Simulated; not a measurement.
Results of a calculation; reference values are marked as such.
Al IV, configuration 1s1 2s2 2p6 3d1 (not the ground configuration).

Level of theory: non-relativistic Kohn-Sham, AM05, spin-polarised, spherical densities, point nucleus; open shells are filled with parallel spins first (a radial shooting solver on a logarithmic mesh with Libxc functionals).

Energy parts (eV):
part                      energy
total                  -4945.482
kinetic                 4932.844
electron-nucleus      -11692.605
Hartree                 2198.195
exchange-correlation    -383.916

Orbitals (lengths in bohr, moments of r in powers of bohr; <r^-3> diverges for s and p1/2; r(90%) holds 90 % of the orbital's charge):
\begin{tabular}{lrrrr}
orbital & occ. & eigenvalue (eV) & <r^-3> & r(90%) \\ \hline
1s up & 1 & -1692.402 & - & 0.209 \\
1s down & 0 & -1631.196 & - & 0.213 \\
2s up & 1 & -171.6596 & - & 0.918 \\
2s down & 1 & -168.2557 & - & 0.928 \\
2p up & 3 & -136.7166 & 47.72 & 0.890 \\
2p down & 3 & -134.3206 & 45.23 & 0.900 \\
3s up & 0 & -40.5350 & - & 2.78 \\
3p up & 0 & -32.8445 & 4.743 & 3.05 \\
3d up & 1 & -21.6594 & 0.2629 & 3.70 \\
4f up & 0 & -9.9461 & 0.02358 & 6.75 \\
\end{tabular}

The highest occupied level is 3d up at -21.659 eV. The configuration is held as typed, so some empty levels lie below it. Spin moment in Bohr magnetons: 2. Summed over all electrons, <r^2> = 9.754 bohr^2, which gives a Langevin (diamagnetic) susceptibility term of -7.73 x 10^-6 cm^3/mol.

The run behind this needed 0.12 s on one thread (processor not recorded).
